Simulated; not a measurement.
The numbers below are computed, except where a source is named.
Problem. Species: Am18+. Configuration: [Xe] 4f14 5d9 (the NIST ground configuration). Code: a radial shooting solver on a logarithmic mesh with Libxc functionals. Model: scalar-relativistic Kohn-Sham, exchange-only LDA, spin-polarised, spherical densities, point nucleus; open shells are filled with parallel spins first (spin-orbit coupling, left out, can overturn this in heavy ions). Some entries of the table are withheld. Estimate them.

orbital  occ.  eigenvalue (eV)  <1/r> (bohr^-1)
1s up       1        -125930.9            130.6
1s down     1        -125930.8            130.6
2s up       1        -24131.72            30.77
2s down     1        -24131.46            30.77
2p up       3        -19865.59            25.16
2p down     3        -19865.36            25.16
3s up       1        -6423.569            11.30
3s down     1        -6423.420            11.30
3p up       3        -5249.512            9.736
3p down     3        -5249.357            9.736
3d up       5        -4285.434            9.000
3d down     5        -4285.223            9.000
4s up       1        -1928.229            4.949
4s down     1        -1927.963            4.949
4p up       3        -1544.698            4.312
4p down     3        -1544.432            4.312
4d up       5        -1178.183            3.899
4d down     5        -1177.875            3.899
4f up       7        -796.5665            3.566
4f down     7        -796.2452            3.567
5s up       1        -697.3574              (1)
5s down     1        -696.2530              (2)
5p up       3        -572.1066            2.002
5p down     3        -570.8753            2.003
5d up       5              (3)            1.736
5d down     4              (4)            1.736

Solution. 
(1) 5s up <1/r> (bohr^-1): 2.301
(2) 5s down <1/r> (bohr^-1): 2.303
(3) 5d up eigenvalue (eV): -443.1668
(4) 5d down eigenvalue (eV): -441.8997

Run time: the calculation behind this took 0.31 s of wall time on one thread (processor not recorded).
